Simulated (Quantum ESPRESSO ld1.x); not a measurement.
Values are calculated unless marked as measured or tabulated.
Species: Ra IV. Configuration: [Hg] 6p5. Level of theory: Dirac Kohn-Sham, BLYP, spin-unpolarised, spherical densities, point nucleus; open shells are shared between the two j in proportion to 2j + 1 (ld1.x of Quantum ESPRESSO 7.5).

Spin-orbit splittings of the eigenvalues, e(l+1/2) - e(l-1/2), with zeta = 2 splitting/(2l+1) and mean radii in bohr:

shell  occ.  splitting (eV)  zeta (eV)  <r> j=l-1/2  <r> j=l+1/2
2p        6            3077       2052      0.04920      0.05890
3p        6           700.5      467.0       0.1480       0.1655
3d       10           145.2      58.08       0.1431       0.1484
4p        6           178.4      118.9       0.3429       0.3786
4d       10           33.11      13.24       0.3779       0.3889
4f       14           8.232      2.352       0.3850       0.3907
5p        6           39.22      26.15       0.7676       0.8489
5d       10           5.578      2.231       0.9771        1.008
6p        5           6.249      4.166        1.851        2.064

The run behind this took 0.81 s of wall time on one thread (processor not recorded).
